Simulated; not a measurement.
He, 2 electrons, occupied as 1s1.75 2s0.25 (fractional occupations, a model configuration).

All-electron calculation, scalar-relativistic Kohn-Sham, XLYP, spin-polarised, spherical densities, point nucleus; open shells are filled with parallel spins first. Program: a radial shooting solver on a logarithmic mesh with Libxc functionals.

Energy parts (eV):
| part | energy |
|---|---|
| total | -75.057 |
| kinetic | 74.314 |
| electron-nucleus | -169.920 |
| Hartree | 46.698 |
| exchange-correlation | -26.149 |

Orbitals (lengths in bohr, moments of r in powers of bohr; r(max) is where P^2 peaks; r(90%) holds 90 % of the orbital's charge):
| orbital | occ. | eigenvalue (eV) | r(90%) | <r^2> | r(max) |
|---|---|---|---|---|---|
| 1s up | 1 | -20.7603 | 1.62 | 1.092 | 0.5385 |
| 1s down | 0.75 | -19.2663 | 1.68 | 1.162 | 0.5479 |
| 2s up | 0.25 | -1.0480 | 10.8 | 54.78 | 5.288 |
| 2p up | 0 | -0.4082 | 15.7 | 114.5 | 7.527 |

The highest occupied level is 2s up at -1.048 eV. Spin moment in Bohr magnetons: 0.5.

The run behind this took 0.09 s of wall time on one thread (processor not recorded).
